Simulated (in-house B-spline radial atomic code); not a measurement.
Orbital energies and mean radii along the 33-electron series, configuration [Ar] 3d10 4s2 4p3. The effective charge is n√(-2ε), a non-relativistic measure. Computed with a B-spline radial code for spherical atoms: Dirac-Hartree-Fock, average of the configuration, finite nuclei.

For ions that NIST doesn't list, the configuration is carried over from the isoelectronic series.

```csv
ion,Z,energy of 3d5/2 (Eh),mean radius of 3d5/2 (bohr),energy of 3p1/2 (Eh),mean radius of 3p1/2 (bohr),energy of 3p3/2 (Eh),mean radius of 3p3/2 (bohr),energy of 4p3/2 (Eh),mean radius of 4p3/2 (bohr),effective charge of 3d5/2
No69+,102,-334.61,0.12038,-428.22,0.11494,-368.8,0.13415,-188.2,0.26744,77.608
Lr70+,103,-343.33,0.11896,-441.07,0.11304,-378.37,0.13251,-193.33,0.26398,78.612
Rf71+,104,?,?,?,?,?,?,?,?,?
Db72+,105,-361.1,0.11623,-467.68,0.10934,-397.9,0.12934,-203.81,0.2573,80.621
Sg73+,106,-370.15,0.1149,-481.47,0.10753,-407.86,0.12781,-209.16,0.25408,81.625
Bh74+,107,?,?,?,?,?,?,?,?,?
Hs75+,108,-388.59,0.11235,-510.04,0.10399,-428.19,0.12483,-220.08,0.24784,83.633
Mt76+,109,-397.97,0.11111,-524.86,0.10225,-438.56,0.12339,-225.66,0.24482,84.637
Ds77+,110,-407.47,0.10989,-540.04,0.10054,-449.06,0.12197,-231.31,0.24187,85.641
Rg78+,111,-417.07,0.10871,-555.61,0.098845,-459.69,0.12058,-237.03,0.23898,86.645
Cn79+,112,-426.79,0.10755,-571.58,0.097172,-470.46,0.11922,-242.83,0.23615,87.648
Fl81+,114,-446.56,0.10529,-604.79,0.09388,-492.41,0.11658,-254.65,0.23067,89.655
Mc82+,115,-456.61,0.1042,-622.07,0.092259,-503.58,0.11529,-260.68,0.22801,90.659
Lv83+,116,?,?,?,?,?,?,?,?,?
Ts84+,117,-477.04,0.10208,-658.06,0.089063,-526.35,0.11279,-272.96,0.22285,92.665
Og85+,118,-487.42,0.10105,-676.83,0.087486,-537.95,0.11158,-279.22,0.22035,93.668
```

Question: Fill in the row of Rf71+.

Answer: energy of 3d5/2 (Eh): -352.16; mean radius of 3d5/2 (bohr): 0.11758; energy of 3p1/2 (Eh): -454.22; mean radius of 3p1/2 (bohr): 0.11118; energy of 3p3/2 (Eh): -388.07; mean radius of 3p3/2 (bohr): 0.13091; energy of 4p3/2 (Eh): -198.53; mean radius of 4p3/2 (bohr): 0.2606; effective charge of 3d5/2: 79.617.

Question: Fill in the row of Bh74+.

Answer: energy of 3d5/2 (Eh): -379.31; mean radius of 3d5/2 (bohr): 0.11361; energy of 3p1/2 (Eh): -495.58; mean radius of 3p1/2 (bohr): 0.10575; energy of 3p3/2 (Eh): -417.96; mean radius of 3p3/2 (bohr): 0.12631; energy of 4p3/2 (Eh): -214.58; mean radius of 4p3/2 (bohr): 0.25092; effective charge of 3d5/2: 82.629.

Question: Fill in the row of Lv83+.

Answer: energy of 3d5/2 (Eh): -466.77; mean radius of 3d5/2 (bohr): 0.10313; energy of 3p1/2 (Eh): -639.81; mean radius of 3p1/2 (bohr): 0.090654; energy of 3p3/2 (Eh): -514.9; mean radius of 3p3/2 (bohr): 0.11403; energy of 4p3/2 (Eh): -266.78; mean radius of 4p3/2 (bohr): 0.22541; effective charge of 3d5/2: 91.662.

Question: How does the screening of 3d5/2 change?

Answer: Z less the effective charge goes from 24.39 at Z = 102 to 24.33 at Z = 118.

Timing: 16 timed runs behind this needed 0.28 to 1 s of wall time each (median 0.6 s), on one thread (processor not recorded).
